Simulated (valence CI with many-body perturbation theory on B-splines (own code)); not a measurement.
**Th⁵⁷⁺: E2, M1 decay**

Level of theory: configuration interaction combined with many-body perturbation theory (CI+MBPT): five valence electrons over a frozen Dirac-Fock core [Ar] 3d10, radial functions for each j: 11 s, 11 p, 10 d, 8 f, 5 g, 2 h, with the one-electron correlation potential Σ1, the two-electron term Σ2, the three-electron term Σ3, Breit, model QED; selected CI, second order for the rest, scaled by the run's own slope (own B-spline code, finite nucleus).

The last digits are not significant, and no measured levels were compared; by estimate large intervals hold to a few tenths of a per cent, small ones and those within an open d or f shell to about a per cent. Among the levels kept, up to 2000 cm⁻¹ of a level comes from second order outside the variational space, and about a tenth of that is noise between levels of different J, which matters for small intervals.

Lines 1 to 20 of 20 in falling wavelength, among levels below 1014.4 eV, chosen from the decays that carry over 1 % of a level's rate. Wavelengths and rates use the calculated energies. Electric multipoles are in the length gauge, E1 and E2 with the static RPA response of the core. S is in atomic units (e²a₀⁴ for E2 and M2, e²a₀⁶ for E3), for M1 in squared Bohr magnetons. Weak lines are less certain than strong ones. Lines between different terms over intervals too small for the method are left out, as are lines whose strength nearly cancels.

Levels are named by their leading jj configuration (3d3/2^4 stands for four electrons in 3d with j = 3/2), which in mixed levels can hold well under half, so a name can repeat and another be missing. Letters in brackets count levels of one name in rising energy.

```
λ vac (Å)                               Upper                               Lower  Type   A (s⁻¹)  S (a.u.)
    217.0      (4s^2 4p1/2 4p3/2 4d5/2) J=9/2      (4s^2 4p1/2 4p3/2 4d3/2) J=7/2    M1  1.09e+06  4.13e+00
    49.36          (4s^2 4p3/2^2 4d5/2) J=9/2  (4s^2 4p1/2 4p3/2 4d5/2) J=7/2 [b]    M1  5.00e+07  2.23e+00
    48.65  (4s^2 4p1/2 4p3/2 4d5/2) J=7/2 [a]          (4s^2 4p1/2^2 4d5/2) J=5/2    M1  1.00e+08  3.43e+00
    47.15      (4s^2 4p1/2 4p3/2 4d5/2) J=9/2          (4s^2 4p1/2^2 4d5/2) J=5/2    E2  7.46e+06  1.55e-02
    46.72      (4s^2 4p3/2^2 4d5/2) J=5/2 [a]  (4s^2 4p1/2 4p3/2 4d5/2) J=3/2 [b]    M1  6.45e+07  1.46e+00
    46.61          (4s^2 4p1/2 4p3/2^2) J=3/2          (4s^2 4p1/2^2 4p3/2) J=3/2    M1  1.75e+08  2.62e+00
    46.61          (4s^2 4p1/2 4p3/2^2) J=3/2          (4s^2 4p1/2^2 4p3/2) J=3/2    E2  4.27e+06  3.36e-03
    46.38                (4s^2 4p3/2^3) J=3/2          (4s^2 4p1/2 4p3/2^2) J=1/2    M1  4.37e+07  6.47e-01
    46.00          (4s^2 4p3/2^2 4d5/2) J=9/2      (4s^2 4p1/2 4p3/2 4d5/2) J=9/2    M1  7.41e+07  2.67e+00
    46.00          (4s^2 4p3/2^2 4d5/2) J=9/2      (4s^2 4p1/2 4p3/2 4d5/2) J=9/2    E2  8.53e+06  1.57e-02
    45.40          (4s^2 4p1/2 4p3/2^2) J=5/2          (4s^2 4p1/2^2 4p3/2) J=3/2    M1  2.97e+07  6.19e-01
    45.40          (4s^2 4p1/2 4p3/2^2) J=5/2          (4s^2 4p1/2^2 4p3/2) J=3/2    E2  1.61e+07  1.66e-02
    44.85                (4s^2 4p3/2^3) J=3/2          (4s^2 4p1/2 4p3/2^2) J=5/2    M1  4.78e+07  6.40e-01
    44.85                (4s^2 4p3/2^3) J=3/2          (4s^2 4p1/2 4p3/2^2) J=5/2    E2  2.68e+07  1.73e-02
    44.66          (4s^2 4p3/2^2 4d5/2) J=9/2  (4s^2 4p1/2 4p3/2 4d5/2) J=7/2 [a]    M1  5.80e+07  1.92e+00
    44.66          (4s^2 4p3/2^2 4d5/2) J=9/2  (4s^2 4p1/2 4p3/2 4d5/2) J=7/2 [a]    E2  7.49e+06  1.19e-02
    43.93          (4s^2 4p1/2 4p3/2^2) J=1/2          (4s^2 4p1/2^2 4p3/2) J=3/2    M1  9.77e+07  6.14e-01
    43.93          (4s^2 4p1/2 4p3/2^2) J=1/2          (4s^2 4p1/2^2 4p3/2) J=3/2    E2  1.33e+07  3.89e-03
    43.73                (4s^2 4p3/2^3) J=3/2          (4s^2 4p1/2 4p3/2^2) J=3/2    M1  1.96e+08  2.43e+00
    42.00      (4s^2 4p3/2^2 4d5/2) J=5/2 [a]  (4s^2 4p1/2 4p3/2 4d5/2) J=7/2 [a]    M1  1.06e+08  1.75e+00
```

Cost: the run behind this needed 5.2 min of wall time on one thread of Arm Neoverse V1. The host was shared with other jobs, which can slow a run.
